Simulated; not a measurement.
Task: All-electron atom: the francium ion Fr72+ in [Ne] 3s2 3p3. Method: non-relativistic Kohn-Sham, LDA (Slater exchange, Perdew-Wang correlation), spin-unpolarised, spherical densities, point nucleus; relativity is left out, which matters for an element this heavy; computed with a radial shooting solver on a logarithmic mesh with Libxc functionals. Some entries of the table are withheld. Estimate them.

orbital  occ.  eigenvalue (hartree)  r(max) (bohr)
1s          2             -3513.842        0.01155
2s          2             -781.7692            (1)
2p          6             -765.3284            (2)
3s          2             -325.0981         0.1613
3p          3             -318.8301         0.1503

Result: 
(1) 2s r(max) (bohr): 0.06221
(2) 2p r(max) (bohr): 0.04813

Timing: the run behind this took 0.06 s (wall time) on one thread (processor not recorded).
